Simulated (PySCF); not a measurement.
## TDDFT excited states: C4H6Cl4N2Zr

Compound: cis-Zr(NCMe)2Cl4, C4H6Cl4N2Zr (singlet state).
Geometry (PBE0-D3(BJ)/def2-SVP, Å), atoms numbered from 1 in this order:
```
atom  x, y, z in Å
Zr1   -1.4825    0.1932   -1.5062
N2    -1.3760    0.0059    0.8597
C3    -1.4556   -0.0628    2.0064
C4    -1.5826   -0.1382    3.4444
H5    -2.6479   -0.1411    3.7165
H6    -1.0903    0.7285    3.9078
H7    -1.1131   -1.0607    3.8143
Cl8   -1.1979    0.3632   -3.8435
N9     0.8805    0.0100   -1.3702
C10    2.0295   -0.0469   -1.4206
C11    3.4711   -0.1064   -1.5087
H12    3.7725   -0.0988   -2.5661
H13    3.8379   -1.0282   -1.0354
H14    3.9115    0.7617   -0.9980
Cl15  -3.8222    0.3618   -1.2376
Cl16  -0.8984    2.4532   -0.9155
Cl17  -1.2649   -2.1948   -1.2871
```

The calculation used PySCF 2.14.0, density-fitted response routines, TDDFT PBE0/def2-SVPD, vertical, gas phase, core orbitals frozen in the response, def2 core potentials past Kr. Spin–orbit coupling is left out. The geometry optimisation had not met its thresholds, so the values belong to a structure short of the stationary point.

**Question.** What does the calculation give for the low-lying excited states?

**Answer.** 

```tsv
state	λ (nm)	E (eV)	f	main configurations (H = HOMO, L = LUMO)
S1	268.6	4.62	0.0000	H→L (98%)
S2	264.7	4.68	0.0009	H-1→L (98%)
S3	254.2	4.88	0.0031	H-2→L (77%), H-1→L+1 (16%)
S4	253.0	4.90	0.0014	H-3→L (93%)
S5	248.1	5.00	0.0003	H-1→L+1 (59%), H-4→L (36%)
S6	243.7	5.09	0.0034	H→L+2 (65%), H-4→L (19%), H-1→L+1 (10%)
S7	243.1	5.10	0.0022	H→L+1 (61%), H-1→L+2 (31%)
S8	241.6	5.13	0.0000	H-3→L+1 (98%)
S9	239.5	5.18	0.0065	H-2→L+1 (80%), H-3→L+2 (14%)
S10	234.5	5.29	0.0000	H-2→L+2 (94%)
```

Triplets, Tamm–Dancoff:

```tsv
state	E (eV)	λ (nm)	main configurations (H = HOMO, L = LUMO)
T1	4.54	272.8	H→L (97%)
T2	4.58	270.6	H-2→L (69%), H-4→L (24%)
T3	4.61	269.2	H-1→L (96%)
T4	4.71	263.0	H→L+1 (84%), H-1→L+2 (10%)
```

The lowest singlet lies at 4.62 eV (269 nm, ultraviolet) and is dark (f under 0.0005); its leading configuration is HOMO→LUMO (98%). The strongest level in the table is S9 at 5.18 eV (239 nm, f = 0.0065). For S1 the Löwdin share of zirconium is at most 4% in HOMO and 46% in LUMO; for S9 the Löwdin share of zirconium is at most 4% in HOMO-2 and 54% in LUMO+1 (ligand-to-metal charge transfer by this measure). Weighted by f, the mean energy of these states is 5.05 eV. Of the 10 states listed, none reaches f = 0.01 and 4 stay under 0.0005. Orbital energies (eV): HOMO-3 -8.15, HOMO-2 -8.08, HOMO-1 -7.95, HOMO -7.90, LUMO -2.03, LUMO+1 -1.65, LUMO+2 -1.45. The window holds the lowest 10 singlets.

Cost: the TDDFT PBE0/def2-SVPD run behind this (17 atoms in its input) took 6.8 min of wall time on one thread of Intel Xeon at 2.5 GHz, with a peak memory of 1.6 GiB. The host was shared, so the time is rough.
